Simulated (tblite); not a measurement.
Species: C5H14SSi2.
Structure used (GFN2-xTB), in Å, numbered top down from 1:
```
atom  x, y, z in Å
C1    -0.9604    2.2582    0.3501
C2    -1.1860    0.8017    0.7384
Si3   -0.3483   -0.4032   -0.4730
C4     1.4788   -0.0253   -0.8238
Si5    2.5951   -0.0173    0.7175
C6    -0.6546   -2.2533   -0.0754
S7    -1.5594   -2.5393   -1.6459
C8    -1.3763   -0.7590   -2.0584
H9     0.1015    2.4910    0.3515
H10   -1.3501    2.4556   -0.6457
H11   -1.4564    2.9286    1.0496
H12   -2.2586    0.6073    0.7879
H13   -0.7917    0.6362    1.7414
H14    1.5492    0.9447   -1.3140
H15    1.8667   -0.7541   -1.5353
H16    2.1356    1.0228    1.6408
H17    3.9717    0.2743    0.3084
H18    2.5412   -1.3200    1.3818
H19    0.2218   -2.8934   -0.0353
H20   -1.2985   -2.4861    0.7679
H21   -2.3583   -0.2977   -2.1266
H22   -0.8734   -0.6524   -3.0156
```

Calculated harmonic vibrations of the isolated species, GFN2-xTB (tblite), most abundant isotopes, no scaling. This tight-binding method is rough: wavenumbers can miss measured ones by several per cent, in bad cases by 10 to 20. Modes of hydrogen on silicon can be 10 to 20 % off. One conformer, not necessarily the lowest.

Harmonic wavenumbers (cm⁻¹): 34.5, 49.6, 55.2, 92.1, 101.2, 130.0, 157.9, 185.3, 194.1, 248.0, 276.3, 388.2, 494.4, 516.7, 631.0, 673.8, 681.5, 690.2, 698.7, 705.5, 714.0, 731.1, 753.6, 780.0, 787.7, 792.4, 802.8, 837.3, 976.4, 989.5, 998.0, 1010.9, 1020.7, 1078.0, 1115.2, 1123.6, 1128.3, 1236.6, 1287.0, 1417.9, 1443.2, 1445.7, 1449.1, 1473.3, 1509.9, 1514.4, 2247.4, 2252.4, 2264.6, 2974.0, 2979.9, 2987.8, 2990.2, 2995.9, 3003.0, 3005.4, 3011.2, 3020.0, 3033.4, 3040.9.

A = 1516, B = 775.8, C = 600.4 MHz; mass 162.035 u (most abundant isotopes); point group C1, symmetry number 1.

What is the zero-point energy?

Half the sum of the wavenumbers: 37613 cm⁻¹ = 449.96 kJ/mol.

Entropy at 298.15 K, 1 bar (ideal gas, RRHO, classical rotation)?

Translation 172.31, rotation 127.61, vibration 177.18: S = 477.1 J/(mol K).

And Cp and H(298.15 K) − H(0)?

Cp = 198.58 J/(mol K), of which vibrations give 165.32 (their classical limit is 60 R = 498.9); H(298.15 K) − H(0) = 36.02 kJ/mol without the zero-point energy, 26.11 from vibrations.

How do the functions run with temperature in this model?

| T (K) | S (J/(mol K)) | Cp (J/(mol K)) | H − H(0) (kJ/mol) | G − H(0) (kJ/mol) | ln q(vib) |
| --- | --- | --- | --- | --- | --- |
| 50 | 266.7 | 71.2 | 2.50 | -10.84 | 1.14 |
| 100 | 325.8 | 100.2 | 6.85 | -25.74 | 3.25 |
| 373.15 | 525.8 | 235.8 | 52.34 | -143.85 | 13.40 |
| 500 | 602.3 | 287.5 | 85.67 | -215.47 | 17.69 |
| 750 | 733.2 | 357.9 | 167.01 | -382.92 | 25.65 |
| 1000 | 843.0 | 404.4 | 262.66 | -580.33 | 32.89 |

q(vib) and H(0) count from the zero-point level.

Which modes carry the vibrational entropy at 298.15 K?

34.5 cm⁻¹: 23.23; 49.6 cm⁻¹: 20.22; 55.2 cm⁻¹: 19.34; 92.1 cm⁻¹: 15.12; 101.2 cm⁻¹: 14.36; 130.0 cm⁻¹: 12.33 J/(mol K); the other 54 give 72.59 together.

Blend soft modes into free rotors: weight 1/[1 + (100 cm⁻¹/ν̃)⁴] for the oscillator and the rest for a rotor with moment μB/(μ + B), μ = h/(8π²ν), B = 10⁻⁴⁴ kg m². What vibrational entropy results?

157.58 J/(mol K) in place of 177.18, which changes −T·S at 298.15 K by +5.84 kJ/mol.

Hindered rotation and anharmonicity are outside this model. Other conformers, if any are populated, would add a mixing term that is left out. The structure is chiral; the term R ln 2 for an equal mix with its mirror image is left out.

Run time: the GFN2-xTB harmonic vibrations run behind this (22 atoms in its input) took 2.2 s of wall time on one thread of Arm Neoverse N1, with a peak memory of 0.18 GiB. The host was shared, so the time is rough.
